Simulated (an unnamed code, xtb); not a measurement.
# Ranking isomers of C3H6Al2

11 gas-phase structures of C3H6Al2, found in a search over its isomers (lower ones may exist). Each was relaxed with GFN2-xTB:

A. `[AlH2][CH]=C=[CH][AlH2]`, a singlet
B. `[AlH2][C]#C[CH2][AlH2]`, a singlet
C. `[AlH2][C]1=[CH][AlH][CH2]1`, a singlet
D. `[CH3][AlH][C]#[C][AlH2]`, a singlet
E. a singlet given by its coordinates
F. `C1[C@@H]2[AlH][AlH][C@H]12`, a singlet
G. `[CH]1=[CH][AlH][CH2][AlH]1`, a singlet
H. `[AlH2][C]1=[C]([AlH2])C1`, a singlet
I. `[AlH2][C]1=C[CH2][AlH]1`, a singlet
J. `CC#[C][AlH][AlH2]`, a singlet
K. a singlet given by its coordinates

E (Å):

```yaml
atoms:
  - { symbol: C, position_ang: [-1.3811, 0.2962, -0.6833] }
  - { symbol: C, position_ang: [1.6104, -0.3236, 1.6052] }
  - { symbol: C, position_ang: [1.1338, -0.9310, 0.6592] }
  - { symbol: Al, position_ang: [-0.2073, 1.1884, 0.7177] }
  - { symbol: Al, position_ang: [-0.1132, -1.1869, -0.8801] }
  - { symbol: H, position_ang: [2.1647, 0.0168, 2.4425] }
  - { symbol: H, position_ang: [-2.3947, -0.0292, -0.4006] }
  - { symbol: H, position_ang: [0.2301, -2.3844, -1.7865] }
  - { symbol: H, position_ang: [-1.4914, 0.9184, -1.5876] }
  - { symbol: H, position_ang: [-0.6541, 1.3781, 2.1951] }
  - { symbol: H, position_ang: [0.8524, 2.1811, 0.1420] }
```

Close contacts (Å): C1–Al4 2.03, C1–Al5 1.96, C2–C3 1.22, C2–Al4 2.53, C3–Al4 2.51, C3–Al5 2.00, Al4–Al5 2.86, C1–H7 1.10, C1–H9 1.10, C2–H6 1.06, Al4–H10 1.56, Al4–H11 1.56, Al5–H8 1.54.

K (Å):

```xyz
11

C    -0.1041    1.4152   -1.5204
C     0.9460    0.0517    0.5320
C     0.4970    0.7084   -0.4043
Al   -1.3868   -0.1250   -1.6078
Al    1.8032   -0.8062    2.0388
H    -2.5392   -0.2755   -0.5932
H    -0.4438    2.4030   -1.1885
H     1.9620   -2.3451    2.1524
H     0.6347    1.5533   -2.3182
H    -1.2512   -1.2490   -2.6567
H     2.3935   -0.0065    3.2281
```

Close contacts (Å): C1–C3 1.45, C1–Al4 2.01, C2–C3 1.23, C2–Al5 1.93, C3–Al4 2.39, C1–H7 1.10, C1–H9 1.10, Al4–H6 1.54, Al4–H10 1.54, Al5–H8 1.55, Al5–H11 1.55.

Q: Make a reasoned guess at their ranking by r2SCAN-D4/def2-SVP single-point energy.

A: Calculated order at r2SCAN-D4/def2-SVP: G (0.0), D (78.4), I (110.3), E (112.0), C (114.5), A (128.9), K (133.7), F (135.3), B (155.6), J (207.4), H (216.5) kJ/mol. Less than 1 kcal/mol parts I and E; E and C; K and F, so the order within those pairs means little.

Energies above the lowest of each column, in kJ/mol; the last columns are at B3LYP-D3(BJ)/def2-SVP geometries and were run for some of them only (a dash: not run or not comparable):

| structure | GFN2-xTB | HF/STO-3G | r2SCAN-D4/def2-SVP | B3LYP-D3(BJ)/def2-SVP | CCSD(T)/def2-SVP + ΔMP2/def2-TZVPP |
| --- | --- | --- | --- | --- | --- |
| G | 53.9 | 0.0 | 0.0 | 0.0 | 0.0 |
| D | 27.7 | 51.0 | 78.4 | 63.6 | 53.7 |
| I | 38.3 | 172.9 | 110.3 | 101.4 | 104.4 |
| E | 57.8 | 139.0 | 112.0 | – | – |
| C | 26.9 | 161.3 | 114.5 | – | – |
| A | 16.0 | 215.8 | 128.9 | – | – |
| K | 2.3 | 154.0 | 133.7 | – | – |
| F | 57.8 | 226.6 | 135.3 | – | – |
| B | 0.0 | 155.9 | 155.6 | – | – |
| J | 49.5 | 340.6 | 207.4 | – | – |
| H | 66.4 | 223.9 | 216.5 | – | – |

CCSD(T)/def2-SVP + ΔMP2/def2-TZVPP puts G lowest of those it was run on; GFN2-xTB picks B. Some further structures that were screened fall inside this span and aren't listed. Flexible structures stand in one conformer each, not always the lowest. D keeps a small imaginary mode. Frequencies (B3LYP-D3(BJ)/def2-SVP) were run for D, G, I alone. ΔMP2 is the change of the MP2 energy from the smaller to the larger basis.

Over these structures GFN2-xTB departs from r2SCAN-D4/def2-SVP by 46.4 kJ/mol on average once a common shift is removed. The r2SCAN-D4/def2-SVP energy: about 2.3 s on a shared host (unnamed code).

Hardware for the timed runs behind this: 2 threads of Arm Neoverse V2. The machines were shared with other jobs. The unnamed code was a development build.
